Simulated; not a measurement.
Wavefunction ladder for C2H9AlOSi

Z-matrix (Å, degrees):
```
C
C 1 1.497
H 1 1.092 2 111.6
H 1 1.094 2 108.2 3 -118.1
H 1 1.096 2 113.3 3 122.8
Al 2 1.953 1 126.9 3 15.1
O 2 1.541 1 109.7 3 -59.2
H 2 1.093 1 112.8 3 -178.1
H 6 1.586 2 118.3 1 -4.5
H 6 1.588 2 118.5 1 171.2
Si 7 1.666 2 121.1 1 -95.6
H 11 1.480 7 106.6 2 -177.3
H 11 1.483 7 108.7 2 62.6
H 11 1.484 7 109.5 2 -57.1
```

Charge 0, multiplicity 1. The bonds changed during the relaxation, so this is another structure than the one it started from. The structure was optimised at the PBE0-D4/def2-TZVP level. It is one conformer, not always the lowest. Frozen core, restricted reference, the Gaussian-basis code of the program. CBS rows extrapolate triple and quadruple zeta; past MP2 they add the triple-zeta difference.

```
     basis     HF (Eh)  MP2 corr.
  def2-SVP  -686.41547   -0.63901
def2-TZVPP  -686.78609   -0.79683
def2-QZVPP  -686.81054   -0.85302
```

Estimate the CCSD correlation energy and the (T) correction in each basis where they were run (hartree).


```
     basis  CCSD corr.       (T)
  def2-SVP    -0.70524  -0.01890
def2-TZVPP    -0.85497  -0.03137
 CBS(def2)    -0.95279     as TZ
```

Wall times of runs on this molecule (14 atoms): PBE0-D4/def2-SVP single point, 1.6 s; PBE0-D4/def2-TZVPP single point, 4.2 s; PBE0-D4/def2-QZVPP single point, 13 s; MP2/def2-QZVPP single point, 37 s; PBE0-D4/def2-TZVP relaxation, 52 s; PBE0-D4/def2-TZVP vibrational analysis, 4.4 min. They ran on 4 threads of Arm Neoverse V1. The hosts were shared, and the program was a development build.
